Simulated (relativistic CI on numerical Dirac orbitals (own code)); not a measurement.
Electric-dipole transitions in Lr78+

Method of calculation: Dirac-Coulomb-Breit CI, orbitals from a KLI potential per configuration, model QED, unscaled Slater integrals (own radial code, finite nucleus).

Configurations in the expansion (outside the closed core [Ne]): 3s2 3p6 3d7, 3s2 3p5 3d8, 3s2 3p4 3d9, 3s 3p6 3d8, 3p6 3d9, 3s 3p5 3d9, 3s2 3p6 3d6 4s, 3s2 3p6 3d6 4p, 3s2 3p4 3d8 4s, 3s2 3p6 3d6 4d, 3s2 3p5 3d7 4s, 3s2 3p6 3d6 4f, 3s2 3p4 3d8 4p, 3s2 3p6 3d5 4s2, 3s2 3p5 3d7 4p, 3s2 3p6 3d6 5s. Levels of other configurations are missing.

```csv
λ vac (Å),Lower,Upper,A (s⁻¹),log gf,S velocity/length
2.9945,3s2 3p6 3d7 4F_9/2 [1],3s2 3p6 3d6 4p 2H°_11/2 [157],5.42e+13,-0.06,0.98
2.9957,3s2 3p6 3d7 4F_9/2 [1],3s2 3p6 3d6 4p 4F°_9/2 [156],4.79e+13,-0.19,0.99
3.0011,3s2 3p6 3d7 4F_9/2 [1],3s2 3p6 3d6 4p 4D°_7/2 [151],4.08e+13,-0.36,0.99
5.3176,3s2 3p6 3d7 2H_9/2 [15],3s2 3p5 3d8 2F°_7/2 [71],6.22e+13,0.32,0.89
5.3453,3s2 3p6 3d7 2G_7/2 [16],3s2 3p5 3d8 2D°_5/2 [70],5.52e+13,0.15,0.89
5.3475,3s2 3p5 3d8 2G°_9/2 [40],3s2 3p4 3d9 2F_7/2 [94],7.76e+13,0.43,0.94
5.3556,3s2 3p6 3d7 4F_9/2 [5],3s2 3p5 3d8 2G°_9/2 [61],2.78e+13,0.08,0.92
5.3677,3s2 3p6 3d7 4F_7/2 [4],3s2 3p5 3d8 4D°_7/2 [60],2.61e+13,-0.04,0.92
5.3698,3s2 3p5 3d8 2H°_11/2 [34],3s2 3p4 3d9 2G_9/2 [90],9.13e+13,0.60,0.94
5.3833,3s2 3p6 3d7 2H_11/2 [7],3s2 3p5 3d8 2G°_9/2 [61],6.38e+13,0.44,0.89
5.3861,3s2 3p6 3d7 4F_9/2 [5],3s2 3p5 3d8 4D°_7/2 [60],2.60e+13,-0.04,0.89
5.3877,3s2 3p6 3d7 2F_7/2 [10],3s2 3p5 3d8 2F°_5/2 [63],5.16e+13,0.13,0.90
5.4153,3s2 3p6 3d7 4P_5/2 [8],3s2 3p5 3d8 4D°_7/2 [60],3.15e+13,0.04,0.96
5.4265,3s2 3p6 3d7 2H_9/2 [15],3s2 3p5 3d8 2H°_9/2 [69],3.74e+13,0.22,0.91
5.6972,3s2 3p4 3d9 4F_9/2 [50],3s 3p5 3d9 2F°_7/2 [123],7.55e+13,0.47,0.96
5.7271,3s2 3p5 3d8 2F°_7/2 [21],3s 3p6 3d8 2D_5/2 [74],5.21e+13,0.19,0.98
5.7308,3s2 3p5 3d8 4G°_11/2 [19],3s 3p6 3d8 4F_9/2 [73],6.64e+13,0.51,0.96
5.7457,3s2 3p5 3d8 4G°_9/2 [29],3s 3p6 3d8 4F_7/2 [81],5.62e+13,0.35,0.96
5.7683,3s2 3p5 3d8 2H°_11/2 [34],3s 3p6 3d8 2G_9/2 [84],4.06e+13,0.31,0.94
5.8075,3s2 3p5 3d8 4F°_9/2 [22],3s 3p6 3d8 4F_9/2 [73],3.02e+13,0.18,1.01
13.284,3s2 3p6 3d7 4F_9/2 [1],3s2 3p5 3d8 2F°_7/2 [24],8.82e+12,0.27,0.77
13.382,3s2 3p6 3d7 4F_7/2 [4],3s2 3p5 3d8 2D°_5/2 [37],4.37e+12,-0.15,0.79
13.439,3s2 3p6 3d7 4F_9/2 [5],3s2 3p5 3d8 2G°_7/2 [38],7.09e+12,0.19,0.77
13.498,3s2 3p6 3d7 2D_5/2 [3],3s2 3p5 3d8 2P°_3/2 [27],6.53e+12,-0.15,0.82
13.544,3s2 3p6 3d7 2H_11/2 [7],3s2 3p5 3d8 2G°_9/2 [40],7.08e+12,0.29,0.76
13.558,3s2 3p5 3d8 2F°_7/2 [24],3s2 3p4 3d9 2D_5/2 [54],1.12e+13,0.27,0.90
13.559,3s2 3p6 3d7 4P_5/2 [8],3s2 3p5 3d8 4S°_3/2 [39],7.06e+12,-0.11,0.83
13.721,3s2 3p6 3d7 2D_5/2 [3],3s2 3p5 3d8 2D°_5/2 [26],4.48e+12,-0.12,0.87
13.827,3s2 3p6 3d7 2H_9/2 [15],3s2 3p5 3d8 2G°_7/2 [45],4.77e+12,0.04,0.75
13.901,3s2 3p6 3d7 4F_9/2 [1],3s2 3p5 3d8 4F°_9/2 [22],4.43e+12,0.11,0.82
```

Terms are leading LS components. Brackets give the number of a level in order of energy, since labels repeat. The list gives strong lines, with weight on those to low levels, among the lowest 200 of 2739 levels, so that lines to higher ones, which can be the strongest, are missing. Levels whose partners in the same complex of configurations lie outside the list can be far off, and so can their lines. Rates are taken at the computed energies, electric ones in the length gauge. A velocity-to-length ratio far from 1 marks an uncertain rate.

At this charge energies of transitions that change n are usually good to better than 1 %, and those within a shell (Δn = 0) to a few per cent.

LS names give the leading component of a level, which can be under half, so a name can repeat, a term be missing and a line seem to break the LS rules.

Timing: the calculation behind this took 2 s of wall time on one thread (processor not recorded).
